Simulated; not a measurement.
Es0.25+, 98.75 electrons, occupied as [Rn] 5f9.75 7s2 7p1 (fractional occupations, a model configuration).

Calculated with a radial shooting solver on a logarithmic mesh with Libxc functionals: scalar-relativistic Kohn-Sham, PBEsol, spin-unpolarised, spherical densities, finite nucleus; Fermi nuclear charge, rms radius 5.85 fm (estimated from 0.836 A^(1/3) + 0.57 fm).

Energy parts (eV):
part                       energy
total                  -919372.00
kinetic                1117079.14
electron-nucleus      -2359673.18
Hartree                 337690.24
exchange-correlation    -14468.19

Orbitals (lengths in bohr, moments of r in powers of bohr; <r^-3> diverges for s and p1/2; r(90%) holds 90 % of the orbital's charge):
orbital  occ.  eigenvalue (eV)  <r^-3>  r(90%)      <r>       <r^4>
1s          2        -138955.2       -  0.0228  0.01220   1.313e-07
2s          2        -26751.63       -  0.0802  0.05116  0.00001730
2p          6        -21611.69   65300  0.0799  0.04873  0.00001708
3s          2        -6918.111       -   0.195   0.1323   0.0006083
3p          6        -5514.979   16310   0.207   0.1382   0.0007707
3d         10        -4430.464    1685   0.195   0.1262   0.0006017
4s          2        -1843.141       -   0.406   0.2842     0.01184
4p          6        -1386.081    4458   0.446   0.3094     0.01711
4d         10        -973.1397   426.0   0.472   0.3198     0.02105
4f         14        -552.7625   98.00   0.476   0.3100     0.02163
5s          2        -430.2645       -   0.814   0.5776      0.1940
5p          6        -283.8537    1146   0.929   0.6543      0.3279
5d         10        -142.9825   91.88    1.10   0.7559      0.6308
5f       9.75         -14.8647   11.24    1.73    1.092       4.431
6s          2         -67.7370       -    1.79    1.261       4.523
6p          6         -33.0212   180.7    2.28    1.581       11.91
7s          2          -7.8238       -    4.94    3.395       255.2
7p          1          -3.1446   14.02    7.18    4.873        1144

The highest occupied level is 7p at -3.145 eV. The electron density at the nucleus is 1.254e+07 e/bohr^3 (large components only). Summed over all electrons, <r^2> = 101.5 bohr^2, which gives a Langevin (diamagnetic) susceptibility term of -80.4 x 10^-6 cm^3/mol. The density falls to 0.001 e/bohr^3 at r = 5.32 bohr.

Cost: the calculation behind this took 0.31 s (wall time) on one thread (processor not recorded).
